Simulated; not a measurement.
Reactions of CH8AlNSSi, SMILES `[SiH3]C[NH][AlH][SH]`.

Program: an electronic-structure code. Geometries: PBE0-D4/def2-TZVP. ΔE: electronic, gas phase. CCSD(T)/CBS adds triple-zeta CCSD(T) − MP2 to the extrapolated MP2 energy (def2 sets, frozen cores). This one scheme is used for every species, atoms too. DFT in def2-TZVPP. Open shells (•) are unrestricted, without spin–orbit coupling. Spin–orbit coupling would lower the free atoms: a little for Al, C, S, Si. Elements past krypton have def2 core potentials. Bonds to Br, Ge, In are less sure, by a few kJ/mol each and by 10 to 20 or more in all where they break to atoms, as the def2 sets lack core-valence functions. Scalar relativity is left out up to krypton. One conformer a species, not always the lowest.

```
                                                                                reaction  HF/CBS(def2) (kcal/mol)  CCSD/CBS(def2) (kcal/mol)  PBE0-D4 (kcal/mol)  ωB97M-V (kcal/mol)
                                `[SiH3]C[NH][AlH][SH]` → Al• + C• + 8 H• + N• + S• + Si•                    737.5                      998.6              1004.3              1015.1
             `[SiH3]C[NH][AlH][SH]` + `NC(O)(O)F` → `NC(O)(F)O[SiH3]` + `C[NH][AlH][SH]`                    -27.5                      -23.4               -20.2               -22.4
                        `[SiH3]C[NH][AlH][SH]` + `CNC` → `C[N](C)[AlH][SH]` + `NC[SiH3]`                      1.5                        0.7                 0.7                 0.6
                         `[SiH3]C[NH][AlH][SH]` + CH₃NH₂ → `C[NH][AlH][SH]` + `NC[SiH3]`                     -0.8                       -0.1                 0.2                -0.1
                             `[SiH3]C[NH][AlH][SH]` + H₂S → `[SH][AlH][SH]` + `NC[SiH3]`                     -7.0                       -5.8                -6.9                -5.7
                             `[SiH3]C[NH][AlH][SH]` + HBr → `[SH][AlH][Br]` + `NC[SiH3]`                    -21.5                      -18.5               -18.3               -17.8
    `[SiH3]C[NH][AlH][SH]` + `[OH][GeH2][SH]` → `[SiH3][O][GeH2][SH]` + `C[NH][AlH][SH]`                    -33.1                      -28.1               -25.0               -26.8
      `[SiH3]C[NH][AlH][SH]` + `C[O][AlH][SH]` → `C[O][AlH][S][SiH3]` + `C[NH][AlH][SH]`                    -18.9                      -17.9               -18.0               -17.3
`[SiH3]C[NH][AlH][SH]` + `[OH][In]([F])[F]` → `[F][In]([F])[O][SiH3]` + `C[NH][AlH][SH]`                    -34.0                      -27.5               -23.5               -25.5
                                 `[SiH3]C[NH][AlH][SH]` + H₂ → `[AlH2][SH]` + `NC[SiH3]`                     11.0                       16.4                16.4                16.8
```

**Question.** Give the CCSD(T)/CBS values in the same order. (Estimate.)

**Answer.** The program gave: 1011.7, -22.7, 0.6, 0.1, -5.6, -17.9, -27.4, -17.9, -26.5, 17.8 kcal/mol.

Largest T1 diagnostic: 0.018, for Al•.

Wall-clock times of runs on species here (2 to 13 atoms): PBE0-D4/def2-TZVPP single point (20 runs), 0.05 to 16 s each on 2 to 4 threads, plus one NVIDIA H100 GPU for one of the runs; B97M-V/def2-TZVPP single point (16 runs), 0.15 to 25 s each on 2 to 4 threads, plus one NVIDIA H100 GPU for one of the runs; wB97M-V/def2-TZVPP single point (20 runs), 0.15 to 29 s each on 2 to 4 threads, plus one NVIDIA H100 GPU for one of the runs; PBE0-D4/def2-TZVP relaxation (20 runs), 0.15 s to 2.7 min each on 2 to 4 threads, plus one NVIDIA H100 GPU for one of the runs; CCSD(T)/def2-TZVPP single point (20 runs), 0.1 s to 8.2 min each on 2 to 4 threads, plus one NVIDIA H100 GPU for one of the runs; PBE0-D4/def2-TZVP vibrational analysis (15 runs), 0.15 s to 5.3 min each on 2 to 4 threads. They ran on various AMD EPYC and Arm Neoverse processors (where recorded). Some hosts and some GPUs were shared with other jobs. The program was a development build.
